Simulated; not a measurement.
Results of a calculation; reference values are marked as such.
All-electron atom: Bk LXXVIII in [Ar] 3d2.

Code: a radial shooting solver on a logarithmic mesh with Libxc functionals. Model: scalar-relativistic Kohn-Sham, SCAN, spin-polarised, spherical densities, finite nucleus; open shells are filled with parallel spins first (spin-orbit coupling, left out, can overturn this in heavy ions); meta-GGA in the generalised Kohn-Sham scheme; Fermi nuclear charge, rms radius 5.82 fm (estimated from 0.836 A^(1/3) + 0.57 fm).

Energy parts (hartree):
part                       energy
total                 -24865.8733
kinetic                31163.4318
electron-nucleus      -58168.3609
Hartree                 2411.3985
exchange-correlation    -272.3426

Orbitals (lengths in bohr, moments of r in powers of bohr):
\begin{tabular}{lrrrr}
orbital & occ. & eigenvalue (hartree) & <r^4> & <r^2> \\ \hline
1s up & 1 & -5102.049 & 1.470e-07 & 0.0002246 \\
1s down & 1 & -5102.029 & 1.470e-07 & 0.0002246 \\
2s up & 1 & -1166.907 & 0.00001898 & 0.003288 \\
2s down & 1 & -1166.175 & 0.00001894 & 0.003284 \\
2p up & 3 & -995.1182 & 0.00001804 & 0.003012 \\
2p down & 3 & -994.4776 & 0.00001798 & 0.003008 \\
3s up & 1 & -451.4840 & 0.0005571 & 0.01940 \\
3s down & 1 & -450.5656 & 0.0005593 & 0.01943 \\
3p up & 3 & -402.5328 & 0.0006459 & 0.02058 \\
3p down & 3 & -401.6530 & 0.0006489 & 0.02062 \\
3d up & 2 & -369.3256 & 0.0004530 & 0.01652 \\
\end{tabular}

The highest occupied level is 3d up at -10049.9 eV. For comparison, the ionisation energy in NIST's Atomic Spectra Database is 10280 eV (theoretical). In exact Kohn-Sham theory the highest level is minus the ionisation energy, but local and semilocal functionals leave it too shallow, through self-interaction and a potential that decays too fast; potentials with the right tail come closer. Summed over all electrons, <r^2> = 0.2205 bohr^2, which gives a Langevin (diamagnetic) susceptibility term of -0.175 x 10^-6 cm^3/mol. The density falls to 0.001 e/bohr^3 at r = 0.44 bohr.

Empty levels of this run are not shown, since the potential may be unsettled where no density lies.

The calculation behind this took 0.17 s of wall time on one thread (processor not recorded).
